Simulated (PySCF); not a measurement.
Mean polarisability (bohr³) of eight silicon and germanium compounds: PBE beside PBE0, computed with PySCF for isolated molecules in the bases named; differences from unrounded values. The eight are the first of their class met in an unordered collection, after screening for sound electronic states; none was chosen by its value. Each molecule has one DFT geometry for both levels.

```csv
molecule,basis,PBE0
"chloro(silyloxy)silane (ClH₅OSi₂), SMILES Cl[SiH2]O[SiH3]",def2-TZVP,63.7
"Si(AsH2)(F)3 (AsF3H2Si), SMILES F[Si](F)(F)[AsH2]",def2-TZVP,52.3
"C2H4Cl2Si2, SMILES C#C[Si]([SiH3])(Cl)Cl",def2-TZVP,99.0
"Si(F)(Br)(OH)(NH2) (BrFH3NOSi), SMILES N[Si](O)(F)Br",def2-TZVP,51.5
"Si(Cl)2(Me)(OH) (CH₄Cl₂OSi), SMILES Cl[Si](O)(C)Cl",def2-TZVP,62.1
"B(OH)(SiH3)2 (BH7OSi2), SMILES OB([SiH3])[SiH3]",def2-TZVP,78.0
"C₄H₈OSi, SMILES C1[SiH](CC1=O)C",def2-TZVP,74.1
"Ge(H)2(PH2)2 (GeH₆P₂), SMILES [PH2][GeH2][PH2]",def2-TZVPD,95.5
```

Problem. Estimate the PBE values and say how PBE differs from PBE0 over the set. (Estimate from the structure and the level; the computed values follow.)

Solution. 
| molecule | PBE | difference |
|---|---|---|
| chloro(silyloxy)silane (ClH₅OSi₂), SMILES Cl[SiH2]O[SiH3] | 66.2 | 2.5 |
| Si(AsH2)(F)3 (AsF3H2Si), SMILES F[Si](F)(F)[AsH2] | 54.2 | 2.0 |
| C2H4Cl2Si2, SMILES C#C[Si]([SiH3])(Cl)Cl | 102.7 | 3.7 |
| Si(F)(Br)(OH)(NH2) (BrFH3NOSi), SMILES N[Si](O)(F)Br | 53.9 | 2.4 |
| Si(Cl)2(Me)(OH) (CH₄Cl₂OSi), SMILES Cl[Si](O)(C)Cl | 64.5 | 2.4 |
| B(OH)(SiH3)2 (BH7OSi2), SMILES OB([SiH3])[SiH3] | 81.6 | 3.6 |
| C₄H₈OSi, SMILES C1[SiH](CC1=O)C | 77.2 | 3.0 |
| Ge(H)2(PH2)2 (GeH₆P₂), SMILES [PH2][GeH2][PH2] | 98.4 | 2.9 |
PBE lies below PBE0 in 0 and above it in 8 of the eight; the mean signed difference is 2.8 and the largest 3.7 bohr³.
